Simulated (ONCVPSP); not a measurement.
Pseudopotentials across the periodic table

Generated with ld1.x 7.5 (TM, RRKJ, ultrasoft, PAW), atompaw 4.2 or ONCVPSP 4.0.1. The cutoff is in Ry: for ld1.x and atompaw files where the sum of valence levels is converged to 10 mRy in a Bessel basis, for ONCV files where the hardest occupied wave has 1 mHa per electron of residual kinetic energy. The error is the largest all-electron minus pseudo excitation energy over each file’s own four to seven test configurations (ionisations up to +4, promotions, holes and added fractions of an electron), all of which were solved. The labels leave out finer settings (local radius, basis sizes, second energies), which also bear on the numbers. Spin-polarised tests are not counted. The rows are a selection from randomly drawn settings: files with unsolved tests, undetermined cutoffs or missed reference levels are left out.

A true bound ghost makes a file unfit for plane-wave use even where its test errors are small: the radial tests pick states by their node count and pass the ghost by.

| element | potential | cutoff (Ry) | largest error (meV) | bound ghosts |
| --- | --- | --- | --- | --- |
| Be | ONCV, LDA (Perdew-Zunger), scalar-relativistic, rc 1.70/1.65/1.70 (spd), local smoothed, core correction yes, reference 2s2, qcut 4.8/4.3/5.5, projectors 1/2/2 | 13 | +15 | none |
| O | ONCV, PBE, scalar-relativistic, rc 0.95/1.40 (sp), local smoothed, core correction yes, reference 2s2 2p2, qcut 6.6/8.4, projectors 3/2 | 154 | +280 | s |
| Mg | ONCV, LDA (Perdew-Wang 92), scalar-relativistic, rc 1.15/1.05/1.20 (spd), local smoothed, core correction yes, reference 2s2 2p6 3s1 3p1, qcut 8.7/11.2/7.2, projectors 2/2/2 | 112 | -291 | none |
| Rh | ONCV, PBE, scalar-relativistic, rc 1.70/1.25/1.25 (spd), local d, core correction yes, reference 4s2 4p6 4d8 5s1, qcut 5.8/5.3/14.9, projectors 2/2/0 | 149 | -2.7 | none |
| In | ONCV, LDA (Perdew-Zunger), scalar-relativistic, rc 1.40/1.35/1.35 (spd), local d, core correction yes, reference 4s2 4p6 4d10 5s2, qcut 10.9/7.9/11.4, projectors 3/3/0 | 86 | -77 | p |
| Pb | ONCV, PBE, fully relativistic, rc 1.50/1.70/1.95 (spd), local smoothed, core correction no, reference 5s2 5p6 5d10 6s2 6p2, qcut 9.8/7.8/7.4, projectors 2/3/2 | 62 | -4.8 | none |
| Rn | ONCV, LDA (Perdew-Zunger), scalar-relativistic, rc 1.40/1.25/1.05 (spd), local smoothed, core correction no, reference 5s2 5p6 5d10 6s2 6p6, qcut 10.2/11.7/8.2, projectors 3/2/2 | 98 | -191 | none |

Problem. Fill in the row for F: ONCV, PBE, scalar-relativistic, rc 0.65/1.20/1.15 (spd), local s, core correction no, reference 2s2 2p5, qcut 8.5/13.4/7.2, projectors 0/2/2.

Solution. cutoff 339 Ry, largest error +332 meV, bound ghosts: none.

Problem. Fill in the row for Os: ONCV, revPBE, fully relativistic, rc 1.40/1.60/2.20 (spd), local smoothed, core correction yes, reference 5s2 5p6 5d6 6s2, qcut 8.5/10/6.9, projectors 2/2/3.

Solution. cutoff 59 Ry, largest error +3.2 meV, bound ghosts: none.

Timing: 9 timed runs behind this needed 1.8 to 8.9 s of wall time each (median 4.1 s), on one thread (processor not recorded).
